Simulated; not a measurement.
`O[SiH](Cl)C1=CC1` + `C[SiH](O)O` → `C[Si@@H](O)O[Si@H](O)Cl` + `C1=CC1`  (ligand exchange at the Si–C bond)

Program: an electronic-structure code. Geometries: PBE0-D4/def2-TZVP. ΔE: electronic, gas phase. CBS: MP2 limit from def2 TZ/QZ plus the TZ coupled-cluster correction, frozen cores. This one scheme is used for every species. Functionals use def2-TZVPP. B3LYP here is the variant with VWN-RPA as its local correlation; programs differ in this. One conformer a species, not always the lowest.

Is it downhill or uphill in electronic energy at CCSD(T)/CBS, and by how much? (Best estimate.)

Computed: Downhill: ΔE = -106.8 kJ/mol.

What do these levels give: ωB97X-V, ωB97M-V, B2PLYP, PBE0, B3LYP, HF/def2-TZVPP, MP2/def2-TZVPP, SCS-MP2/def2-TZVPP, CCSD(T)/def2-TZVPP, HF/def2-QZVPP, MP2/def2-QZVPP, CCSD/CBS(def2)? (Best estimate.)

The calculation gave: ωB97X-V -109.0, ωB97M-V -109.9, B2PLYP -104.5, PBE0 -97.3, B3LYP -101.6, HF/def2-TZVPP -117.4, MP2/def2-TZVPP -104.0, SCS-MP2/def2-TZVPP -106.0, CCSD(T)/def2-TZVPP -107.0, HF/def2-QZVPP -118.8, MP2/def2-QZVPP -104.3, CCSD/CBS(def2) -108.8 kJ/mol.

Largest T1 diagnostic among the species: 0.011.

The D4 term adds −6.4 kJ/mol with B3LYP and −3.6 kJ/mol with PBE0; it sums over pairs of atoms, weighted by their polarisabilities, and B3LYP, whose exchange is more repulsive, gets the larger term. In def2-TZVPP, CCSD(T) changes the Hartree–Fock value by +10.4 kJ/mol (the triples alone add +2.0 kJ/mol) and MP2 changes it by +13.4 kJ/mol. From PBE to PBE0 (25 % exact exchange), in def2-TZVPP and without D4, ΔE moves by −6.7 kJ/mol.

Wall times of runs on species here (7 to 14 atoms): PBE0-D4/def2-TZVPP single point (4 runs), 0.3 to 9.5 s each on 2 to 4 threads, plus one NVIDIA H100 GPU for one of the runs; PBE0-D4/def2-TZVP vibrational analysis (3 runs), 9.5 s to 4.4 min each on 2 to 4 threads. They ran on various AMD EPYC and Arm Neoverse processors (where recorded). Some hosts and some GPUs were shared with other jobs. The program was a development build.
